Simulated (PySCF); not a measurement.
**Electron correlation in S⁻ (sulfur, charge -1)**

[Ne] 3s2 3p5, 2P determinant. Computed with PySCF 2.14 in def2-QZVPPD, with the non-relativistic Hamiltonian (point nucleus). Frozen: 1s2; 15 electrons correlated.

```tsv
level	correlation energy (mhartree)
CCSD	-369.98
(T)	-10.94
CCSD(T)	-380.92
```

Diagnostics: T1 = 0.0076, D1 = 0.0295, largest double amplitude 0.039.

Cost of the coupled-cluster step: about 90 core-seconds, for 15 correlated electrons.

Iterations:

```
CC2 = 0
CCSD nocc = (np.int64(8), np.int64(7)), nmo = (78, 78)
frozen orbitals [[0], [0]]
max_cycle = 100
direct = 0
conv_tol = 1e-08
conv_tol_normt = 1e-06
diis_space = 8
diis_start_cycle = 0
Init t2, MP2 energy = -0.353742341697675
Init E_corr(UCCSD) = -0.353742341698852
cycle = 1  E_corr(UCCSD) = -0.363933866528502  dE = -0.0101915248  norm(t1,t2) = 0.046501
cycle = 2  E_corr(UCCSD) = -0.368495457845922  dE = -0.00456159132  norm(t1,t2) = 0.0153076
cycle = 3  E_corr(UCCSD) = -0.369656195776116  dE = -0.00116073793  norm(t1,t2) = 0.00720263
cycle = 4  E_corr(UCCSD) = -0.370038846233313  dE = -0.000382650457  norm(t1,t2) = 0.00295271
cycle = 5  E_corr(UCCSD) = -0.369992265213536  dE = 4.65810198e-05  norm(t1,t2) = 0.00123463
cycle = 6  E_corr(UCCSD) = -0.369964146052109  dE = 2.81191614e-05  norm(t1,t2) = 0.000446733
cycle = 7  E_corr(UCCSD) = -0.369978664681115  dE = -1.4518629e-05  norm(t1,t2) = 0.000172774
cycle = 8  E_corr(UCCSD) = -0.369978558554378  dE = 1.06126737e-07  norm(t1,t2) = 5.20123e-05
cycle = 9  E_corr(UCCSD) = -0.369977599735564  dE = 9.58818813e-07  norm(t1,t2) = 2.1595e-05
cycle = 10  E_corr(UCCSD) = -0.369977980639671  dE = -3.80904107e-07  norm(t1,t2) = 8.05001e-06
cycle = 11  E_corr(UCCSD) = -0.369977967415102  dE = 1.32245695e-08  norm(t1,t2) = 3.19208e-06
cycle = 12  E_corr(UCCSD) = -0.369977983499144  dE = -1.60840418e-08  norm(t1,t2) = 7.74531e-07
cycle = 13  E_corr(UCCSD) = -0.369978001711113  dE = -1.8211969e-08  norm(t1,t2) = 3.02088e-07
cycle = 14  E_corr(UCCSD) = -0.369978006103495  dE = -4.39238218e-09  norm(t1,t2) = 1.18322e-07
UCCSD converged
E(UCCSD) = -397.9153717667367  E_corr = -0.3699780061034947
UCCSD(T) correction = -0.0109417185128068
```

This basis was not built for core-valence correlation, so the inner-shell part is incomplete.
